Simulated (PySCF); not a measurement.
## How the method moves the HOMO and LUMO of `BC#CC#CC`

C₅H₅B.
Geometry (PBE0-D3(BJ)/def2-SVP, Å), atoms numbered from 1 in this order:
```
atom  x, y, z in Å
B1    -2.7959    0.5991    2.4961
C2    -1.6598    0.3588    1.5503
C3    -0.7268    0.1579    0.7706
C4     0.3049   -0.0620   -0.0909
C5     1.2298   -0.2583   -0.8634
C6     2.3227   -0.4943   -1.7812
H7    -2.9798    1.7007    2.9570
H8    -3.5307   -0.3106    2.7994
H9     2.8503   -1.4289   -1.5330
H10    1.9443   -0.5879   -2.8117
H11    3.0518    0.3309   -1.7604
```

Basis pcSseg-2 throughout (PySCF), one geometry. Isolated species at its PBE0-D3(BJ)/def2-SVP geometry, gas phase.

Problem. How do the orbital energies, the gap and the dipole change with the method?

Solution. 
| method | kind | HOMO (eV) | LUMO (eV) | gap (eV) | μ (D) | SCF cycles |
| --- | --- | --- | --- | --- | --- | --- |
| B97-2 | global hybrid | -6.80 | -2.55 | 4.25 | 3.14 | 14 |
| PBE0 | global hybrid | -7.04 | -2.56 | 4.47 | 3.17 | 15 |
| mPW1PW91 | global hybrid | -7.06 | -2.56 | 4.49 | 3.15 | 15 |
| BHandHLYP | global hybrid | -7.95 | -1.56 | 6.39 | 2.89 | 15 |
| CAM-B3LYP | range-separated hybrid | -8.25 | -1.51 | 6.73 | 2.96 | 14 |
| wB97X-D | range-separated hybrid | -8.74 | -0.81 | 7.93 | 2.94 | 14 |
| LC-wPBE | range-separated hybrid | -9.54 | -0.47 | 9.07 | 2.76 | 15 |

The HOMO spans 2.75 eV, from B97-2 down to LC-wPBE, and the gap runs from 4.25 eV (B97-2) to 9.07 eV (LC-wPBE). Over the methods B97-2 (21 %), PBE0 (25 %), mPW1PW91 (25 %), BHandHLYP (50 %), a straight line through the gap against the share of exact exchange rises by 0.75 eV for each 10 % (correlation coefficient 0.999). The dipole ranges from 2.76 D (LC-wPBE) to 3.17 D (PBE0). This basis has no diffuse functions.

The vertical ΔSCF ionisation energy at B3LYP/def2-SVPD is 8.92 eV; −ε(HOMO) comes closest to it with wB97X-D (8.74 eV).

Timing: 8 timed runs behind this (inputs of 11 atoms) needed 27 to 66 s of wall time each (median 34 s), on one thread of Arm Neoverse V2. Of these: B97-2/pcSseg-2 NMR shielding, 27 s; mPW1PW91/pcSseg-2 NMR shielding, 27 s; BHandHLYP/pcSseg-2 NMR shielding, 30 s; wB97X-D/pcSseg-2 NMR shielding, 37 s; LC-wPBE/pcSseg-2 NMR shielding, 48 s; TDDFT B3LYP/def2-SVPD, 66 s. The times give a sense of scale, and aren't a controlled comparison. The hosts were shared, so the times are rough.
